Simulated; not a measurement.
Basis-set extrapolation for CH$_{6}$B$_{2}$Si (PBE0-D4/def2-TZVP geometry, frozen core). Multiplicity 1, RHF reference.

```
                      def2-TZVPP   def2-QZVPP
                 HF  -379.617392  -379.630368
    MP2 correlation    -0.520881    -0.552824
CCSD(T) correlation    -0.590260      not run
```

Energies in hartree. Use E(X) = E(∞) + A·exp(−7.88·√X) for Hartree–Fock and E(X) = E(∞) + B·X^(−2.97) for correlation, with X = 3 and 4, and add CCSD(T) minus MP2 of the smaller set to the MP2 limit.

Problem. What is the CCSD(T) energy at the basis-set limit?

Solution. HF limit: -379.630368 + (-0.012976) × 0.13774 = -379.63216. MP2 limit: -0.552824 + (-0.031943) × 0.74074 = -0.57649. Higher-order term: -0.590260 − (-0.520881) = -0.06938. Total: -380.27803 hartree, 44.2 kcal/mol below CCSD(T)/def2-TZVPP.

Wall-clock times of runs on this molecule (10 atoms): PBE0-D4/def2-TZVPP single point, 3 s; PBE0-D4/def2-TZVP vibrational analysis, 2.1 min. They ran on 2 threads of AMD EPYC 7B13. The hosts were shared with other jobs. The program was a development build.
